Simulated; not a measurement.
Basis sets compared for Cu(CO)Cl (CuCClO). The state is a singlet with charge 0. Geometry r2SCAN-D4/def2-TZVP. The program on 4 threads of Arm Neoverse V2 on a shared host; times are rough, and most runs start from earlier orbitals.

Cartesian coordinates in Å:
```
Cu 0.321 0.471 -0.319
C -0.550 -0.806 0.546
O -1.107 -1.623 1.099
Cl 1.336 1.958 -1.326
```

Binding counts from free atoms (Cu doublet, C triplet, O triplet, Cl doublet) in the same basis, without a counterpoise term.

```json
{"level": "PBE-D4/def2-SVP", "functions": "77", "energy (Eh)": "-2213.1038", "HOMO (eV)": "-6.33", "LUMO (eV)": "-3.22", "binding per atom (eV)": "4.53", "wall time": "0.55 s"}
{"level": "PBE-D4/def2-TZVP", "functions": "144", "energy (Eh)": "-2213.6525", "HOMO (eV)": "-6.74", "LUMO (eV)": "-3.47", "binding per atom (eV)": "4.38", "wall time": "0.9 s"}
{"level": "r2SCAN-D4/def2-TZVP", "functions": "144", "energy (Eh)": "-2214.1020", "HOMO (eV)": "-7.00", "LUMO (eV)": "-3.35", "binding per atom (eV)": "4.26", "wall time": "2.5 s"}
{"level": "PBE0-D4/def2-SVP", "functions": "77", "energy (Eh)": "-2213.1309", "HOMO (eV)": "-7.49", "LUMO (eV)": "-2.41", "binding per atom (eV)": "4.20", "wall time": "0.75 s"}
{"level": "PBE0-D4/def2-TZVP (with forces)", "functions": "144", "energy (Eh)": "-2213.6690", "HOMO (eV)": "-7.88", "LUMO (eV)": "-2.58", "binding per atom (eV)": "4.11", "wall time": "2 s"}
```

Q: Estimate the rows for PBE-D4/def2-TZVPD, r2SCAN-D4/def2-TZVPD, PBE0-D4/def2-TZVPD.

A: 
```json
{"level": "PBE-D4/def2-TZVPD", "functions": "171", "energy (Eh)": "-2213.6559", "HOMO (eV)": "-6.85", "LUMO (eV)": "-3.56", "binding per atom (eV)": "4.39", "wall time": "1.4 s"}
{"level": "r2SCAN-D4/def2-TZVPD", "functions": "171", "energy (Eh)": "-2214.1044", "HOMO (eV)": "-7.08", "LUMO (eV)": "-3.41", "binding per atom (eV)": "4.26", "wall time": "3.1 s"}
{"level": "PBE0-D4/def2-TZVPD", "functions": "171", "energy (Eh)": "-2213.6717", "HOMO (eV)": "-7.98", "LUMO (eV)": "-2.68", "binding per atom (eV)": "4.11", "wall time": "1.9 s"}
```
